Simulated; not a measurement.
**Nudged elastic band run: BH5NOSb**

Input:

```yaml
crystal:
  periodic: [false, false, false]
  atoms:
    - { symbol: "N", position_ang: [0.009782, 1.248238, -0.389235] }
    - { symbol: B, position_ang: [0.33408, -0.116477, -0.331616] }
    - { symbol: O, position_ang: [1.539974, -0.627487, -0.712249] }
    - { symbol: Sb, position_ang: [-1.201982, -1.660464, 0.315275] }
    - { symbol: H, position_ang: [0.642687, 1.969425, -0.717123] }
    - { symbol: H, position_ang: [-0.877642, 1.604594, -0.065167] }
    - { symbol: H, position_ang: [2.178189, 0.036538, -0.997506] }
    - { symbol: H, position_ang: [-0.352958, -2.005246, 1.765184] }
    - { symbol: H, position_ang: [-2.18353, -0.495322, 1.115336] }
basis:
  gaussian: { orbitals: def2-SVP }
hamiltonian:
  xc: pbe0
  dispersion: d4
neb:
  order_check: false
  images: 5
  f_tol: 0.05
  max_iterations: 60
  final_atoms:
    - { symbol: "N", position_ang: [-0.1363242, 1.46999978, -0.81719933] }
    - { symbol: B, position_ang: [0.22822914, 0.26929382, -0.19775688] }
    - { symbol: O, position_ang: [1.54535265, -0.08634943, -0.18121015] }
    - { symbol: Sb, position_ang: [-1.42980898, -1.005129, 0.74014524] }
    - { symbol: H, position_ang: [0.55485365, 2.07430538, -1.24798476] }
    - { symbol: H, position_ang: [-1.08514929, 1.80711394, -0.87954889] }
    - { symbol: H, position_ang: [1.70233679, -0.92200771, 0.26415186] }
    - { symbol: H, position_ang: [-0.75549883, -2.4550407, 0.10629345] }
    - { symbol: H, position_ang: [-0.53539094, -1.19838708, 2.19600846] }
  initial_path:
    images:
      - { positions_ang: [[0.009782, 1.248238, -0.389235], [0.33408, -0.116477, -0.331616], [1.539974, -0.627487, -0.712249], [-1.201982, -1.660464, 0.315275], [0.642687, 1.969425, -0.717123], [-0.877642, 1.604594, -0.065167], [2.178189, 0.036538, -0.997506], [-0.352958, -2.005246, 1.765184], [-2.18353, -0.495322, 1.115336]] }
      - { positions_ang: [[-0.04847808, 1.2617643, -0.60358206], [0.27194145, -0.09721746, -0.40025617], [1.52733098, -0.5901391, -0.68062094], [-1.25153523, -1.5660501, 0.31343687], [0.10605894, 1.87851653, -0.61230863], [-0.36395782, 1.72081787, -0.31540562], [2.10557077, -0.05176231, -0.57886366], [-0.29184143, -2.14737402, 1.51495709], [-1.96648958, -0.45475671, 1.34554212]] }
      - { positions_ang: [[-0.10673816, 1.27529059, -0.81792913], [0.2098029, -0.07795791, -0.46889634], [1.51468795, -0.55279119, -0.64899289], [-1.30108845, -1.47163621, 0.31159875], [-0.43056911, 1.78760805, -0.50749425], [0.14972636, 1.83704175, -0.56564424], [2.03295254, -0.14006262, -0.16022132], [-0.23072487, -2.28950204, 1.26473018], [-1.74944916, -0.41419142, 1.57574824]] }
      - { positions_ang: [[-0.16499823, 1.28881689, -1.03227619], [0.14766434, -0.05869837, -0.5375365], [1.50204493, -0.51544329, -0.61736483], [-1.35064168, -1.37722231, 0.30976062], [-0.96719717, 1.69669958, -0.40267988], [0.66341054, 1.95326562, -0.81588286], [1.96033432, -0.22836293, 0.25842102], [-0.1696083, -2.43163006, 1.01450327], [-1.53240874, -0.37362613, 1.80595436]] }
      - { positions_ang: [[-0.15544022, 1.34921119, -0.9605839], [0.17451928, 0.05063236, -0.42427663], [1.51648084, -0.372412, -0.47197994], [-1.37703078, -1.25319121, 0.45322216], [-0.4598469, 1.82256818, -0.68444817], [0.08055726, 1.90454839, -0.83710487], [1.87433514, -0.45957786, 0.2603313], [-0.36490515, -2.4394336, 0.71176666], [-1.20006947, -0.64854645, 1.93597239]] }
      - { positions_ang: [[-0.14588221, 1.40960548, -0.88889162], [0.20137421, 0.15996309, -0.31101676], [1.53091675, -0.22938071, -0.32659505], [-1.40341988, -1.1291601, 0.5966837], [0.04750338, 1.94843678, -0.96621647], [-0.50229601, 1.85583116, -0.85832688], [1.78833597, -0.69079278, 0.26224158], [-0.56020199, -2.44723715, 0.40903006], [-0.86773021, -0.92346676, 2.06599043]] }
      - { positions_ang: [[-0.1363242, 1.46999978, -0.81719933], [0.22822914, 0.26929382, -0.19775688], [1.54535265, -0.08634943, -0.18121015], [-1.42980898, -1.005129, 0.74014524], [0.55485365, 2.07430538, -1.24798476], [-1.08514929, 1.80711394, -0.87954889], [1.70233679, -0.92200771, 0.26415186], [-0.75549883, -2.4550407, 0.10629345], [-0.53539094, -1.19838708, 2.19600846]] }
```

Run as:

```bash
$ dft run input.yaml --threads 2 --pin off --max-ram 3072MiB --backend cpu --events-out ev --progress --plain --runs-dir out
```

Output, in part (warnings, iteration lines, the closing report on the highest movable image, with atoms numbered from 0):

```
NEB end point (image 0): max|allowed force component| = 1.247e-2 eV/Å (the criterion of neb.relax_end_points is 1.000e-2)
NEB end point (image 6): max|allowed force component| = 1.148e-2 eV/Å (the criterion of neb.relax_end_points is 1.000e-2)
NEB iter   1: max|band force component| = 1.665e2 eV/Å  barrier→ = 33.1180 eV  barrier← = 33.1910 eV  Δτ_max = 0.1982 Å  (183 SCF iters)
NEB iter   2: max|band force component| = 6.368e1 eV/Å  barrier→ = 13.4279 eV  barrier← = 13.5009 eV  Δτ_max = 0.2000 Å  (168 SCF iters)
NEB iter   3: max|band force component| = 3.245e1 eV/Å  barrier→ = 7.4955 eV  barrier← = 7.5685 eV  Δτ_max = 0.2000 Å  (169 SCF iters)
NEB iter   4: max|band force component| = 1.042e1 eV/Å  barrier→ = 3.6928 eV  barrier← = 3.7658 eV  Δτ_max = 0.2000 Å  (150 SCF iters)
NEB iter   5: max|band force component| = 2.629e0 eV/Å  barrier→ = 2.3090 eV  barrier← = 2.3820 eV  Δτ_max = 0.1971 Å  (158 SCF iters)
NEB iter   6: max|band force component| = 5.929e0 eV/Å  barrier→ = 1.8491 eV  barrier← = 1.9221 eV  Δτ_max = 0.0995 Å  (157 SCF iters)
NEB iter   7: max|band force component| = 3.851e0 eV/Å  barrier→ = 1.3435 eV  barrier← = 1.4165 eV  Δτ_max = 0.0992 Å  (147 SCF iters)
NEB iter   8: max|band force component| = 1.849e0 eV/Å  barrier→ = 0.9871 eV  barrier← = 1.0601 eV  Δτ_max = 0.1960 Å  (149 SCF iters)
NEB iter   9: max|band force component| = 1.678e0 eV/Å  barrier→ = 0.5630 eV  barrier← = 0.6360 eV  Δτ_max = 0.1972 Å  (146 SCF iters)
NEB iter  10: max|band force component| = 1.995e0 eV/Å  barrier→ = 0.4821 eV  barrier← = 0.5551 eV  Δτ_max = 0.1001 Å  (148 SCF iters)
NEB iter  11: max|band force component| = 6.268e-1 eV/Å  barrier→ = 0.4304 eV  barrier← = 0.5034 eV  Δτ_max = 0.1915 Å  (149 SCF iters)
NEB iter  12: max|band force component| = 8.387e-1 eV/Å  barrier→ = 0.3223 eV  barrier← = 0.3953 eV  Δτ_max = 0.0964 Å  (144 SCF iters)
NEB iter  13: max|band force component| = 5.048e-1 eV/Å  barrier→ = 0.3219 eV  barrier← = 0.3949 eV  CI = image 1  Δτ_max = 0.0973 Å  (152 SCF iters)
NEB iter  14: max|band force component| = 5.131e-1 eV/Å  barrier→ = 0.3872 eV  barrier← = 0.4602 eV  CI = image 1  Δτ_max = 0.1940 Å  (147 SCF iters)
NEB iter  15: max|band force component| = 6.885e-1 eV/Å  barrier→ = 0.5734 eV  barrier← = 0.6464 eV  CI = image 1  Δτ_max = 0.0974 Å  (145 SCF iters)
NEB iter  16: max|band force component| = 7.795e-1 eV/Å  barrier→ = 0.6510 eV  barrier← = 0.7240 eV  CI = image 1  Δτ_max = 0.1922 Å  (149 SCF iters)
NEB iter  17: max|band force component| = 7.887e-1 eV/Å  barrier→ = 0.7064 eV  barrier← = 0.7794 eV  CI = image 1  Δτ_max = 0.1263 Å  (150 SCF iters)
NEB iter  18: max|band force component| = 4.845e-1 eV/Å  barrier→ = 0.6444 eV  barrier← = 0.7174 eV  CI = image 1  Δτ_max = 0.1998 Å  (152 SCF iters)
NEB iter  19: max|band force component| = 5.481e-1 eV/Å  barrier→ = 0.6482 eV  barrier← = 0.7212 eV  CI = image 1  Δτ_max = 0.1004 Å  (149 SCF iters)
NEB iter  20: max|band force component| = 2.708e-1 eV/Å  barrier→ = 0.6292 eV  barrier← = 0.7022 eV  CI = image 1  Δτ_max = 0.1982 Å  (150 SCF iters)
NEB iter  21: max|band force component| = 3.282e-1 eV/Å  barrier→ = 0.6306 eV  barrier← = 0.7036 eV  CI = image 1  Δτ_max = 0.0992 Å  (148 SCF iters)
NEB iter  22: max|band force component| = 2.809e-1 eV/Å  barrier→ = 0.6283 eV  barrier← = 0.7013 eV  CI = image 1  Δτ_max = 0.1000 Å  (154 SCF iters)
NEB iter  23: max|band force component| = 2.895e-1 eV/Å  barrier→ = 0.6255 eV  barrier← = 0.6985 eV  CI = image 1  Δτ_max = 0.0477 Å  (154 SCF iters)
NEB iter  24: max|band force component| = 3.702e-1 eV/Å  barrier→ = 0.6228 eV  barrier← = 0.6958 eV  CI = image 1  Δτ_max = 0.0239 Å  (149 SCF iters)
NEB iter  25: max|band force component| = 2.965e-1 eV/Å  barrier→ = 0.6218 eV  barrier← = 0.6948 eV  CI = image 1  Δτ_max = 0.0239 Å  (148 SCF iters)
NEB iter  26: max|band force component| = 1.744e-1 eV/Å  barrier→ = 0.6208 eV  barrier← = 0.6938 eV  CI = image 1  Δτ_max = 0.0239 Å  (157 SCF iters)
NEB iter  27: max|band force component| = 1.204e-1 eV/Å  barrier→ = 0.6200 eV  barrier← = 0.6930 eV  CI = image 1  Δτ_max = 0.0239 Å  (132 SCF iters)
NEB iter  28: max|band force component| = 1.606e-1 eV/Å  barrier→ = 0.6195 eV  barrier← = 0.6925 eV  CI = image 1  Δτ_max = 0.0119 Å  (134 SCF iters)
NEB iter  29: max|band force component| = 6.917e-2 eV/Å  barrier→ = 0.6192 eV  barrier← = 0.6922 eV  CI = image 1  Δτ_max = 0.0239 Å  (125 SCF iters)
NEB iter  30: max|band force component| = 4.725e-2 eV/Å  barrier→ = 0.6188 eV  barrier← = 0.6918 eV  CI = image 1  Δτ_max = 0.0239 Å  (126 SCF iters)
NEB iter  31: max|band force component| = 4.725e-2 eV/Å  barrier→ = 0.6185 eV  barrier← = 0.6915 eV  CI = image 1  Δτ_max = 0.0000 Å  (161 SCF iters)
Total energy: -10826.08543497 eV, -397.8513015509 hartree
Atom 0 at     0.216687     1.389015    -0.543154 Å, force     0.014267     0.006612    -0.007911 eV/Å
Atom 1 at     0.388516    -0.040039    -0.275313 Å, force    -0.004682     0.001174     0.004535 eV/Å
Atom 2 at     1.621633    -0.577528    -0.344722 Å, force    -0.002302     0.000268    -0.001342 eV/Å
Atom 3 at    -1.298830    -1.517111     0.135674 Å, force     0.002787    -0.008807     0.004976 eV/Å
Atom 4 at    -0.438645     1.551921    -1.307801 Å, force    -0.005756    -0.001046     0.000089 eV/Å
Atom 5 at    -0.194224     1.867925     0.258396 Å, force    -0.001995    -0.003126     0.008684 eV/Å
Atom 6 at     2.254941     0.120632    -0.574158 Å, force    -0.000044    -0.000731    -0.001833 eV/Å
Atom 7 at    -0.432999    -2.364666     1.344244 Å, force     0.002086    -0.000077    -0.000765 eV/Å
Atom 8 at    -2.028478    -0.476350     1.289733 Å, force    -0.004361     0.005731    -0.006432 eV/Å
Dipole moment:     0.084559     0.459799    -0.119834 e Å
```

The forces met the threshold. The band force fell under the threshold earlier too, but the program's further tests of the path sent the band on. The profile has 2 maxima (images 1, 4) with wells between them (image 3): this band takes more than one step, which may be the mechanism or a detour left from its start path. The dihedral Sb4–B2–O3–H7 jumps by 179° between images 2 and 3, so the path isn't resolved there. A vibrational analysis at the climbing image gives one clearly imaginary mode, 382i cm⁻¹: a first-order saddle point.

Final band (atoms are numbered from 1 in the order of the input):

```json
{"image": "0", "path coordinate (Å)": "0.00", "energy (eV)": "0.00", "dihedral Sb4–B2–O3–H7 (°)": "179"}
{"image": "1", "path coordinate (Å)": "1.78", "energy (eV)": "0.62", "dihedral Sb4–B2–O3–H7 (°)": "177"}
{"image": "2", "path coordinate (Å)": "3.24", "energy (eV)": "0.05", "dihedral Sb4–B2–O3–H7 (°)": "174"}
{"image": "3", "path coordinate (Å)": "4.71", "energy (eV)": "-0.06", "dihedral Sb4–B2–O3–H7 (°)": "-7"}
{"image": "4", "path coordinate (Å)": "6.17", "energy (eV)": "0.41", "dihedral Sb4–B2–O3–H7 (°)": "-11"}
{"image": "5", "path coordinate (Å)": "7.63", "energy (eV)": "0.38", "dihedral Sb4–B2–O3–H7 (°)": "5"}
{"image": "6", "path coordinate (Å)": "9.09", "energy (eV)": "-0.07", "dihedral Sb4–B2–O3–H7 (°)": "0"}
```

The run took 4.6 min on 2 threads of Intel(R) Xeon(R) Platinum 8488C (Sapphire Rapids), with other jobs on the host, peak memory 0.21 GiB.
